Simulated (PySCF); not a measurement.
Geometry (Å), X unknown:
| atom | x | y | z |
| --- | --- | --- | --- |
| X1 | 2.06 | -0.31 | -0.57 |
| C2 | 0.42 | -0.21 | 0.42 |
| C3 | -0.81 | -0.79 | -0.23 |
| C4 | -0.69 | 0.69 | -0.02 |
| H5 | 2.57 | 1.01 | -0.14 |
| H6 | 0.54 | -0.38 | 1.49 |
| H7 | -1.49 | -1.36 | 0.41 |
| H8 | -0.72 | -1.16 | -1.25 |
| H9 | -0.52 | 1.32 | -0.90 |
| H10 | -1.29 | 1.16 | 0.77 |

Total charge 0, multiplicity 1, PBE0-D3(BJ)/def2-SVP geometry.

GIAO shieldings of the other atoms, PBE0, dyall-v2z on X and pcJ-1 elsewhere, two-component X2C with screened spin–orbit coupling, gas phase (PySCF).

```tsv
atoms	spin-free (ppm)	with spin–orbit (ppm)
C2	173.5	186.5
C3/C4	174.0	175.0
H5	28.65	31.77
H6	29.59	29.43
H7/H10	30.53	30.47
H8/H9	30.87	30.82
```

The difference holds spin–orbit coupling.

What is X, and roughly what is its own shielding with spin–orbit coupling?

Results:

X is selenium (Se); σ = 1952 ppm at X1. The compound is `[SeH]C1CC1`, C3H6Se.

Of two timed runs behind this (PBE0/pcJ-1 Se:dyall-v2z NMR shielding; inputs of 10 atoms), the shorter needed 24 s of wall time and the longer 61 s, on one thread of AMD EPYC 9R14. The hosts were shared with other jobs, which can slow a run.
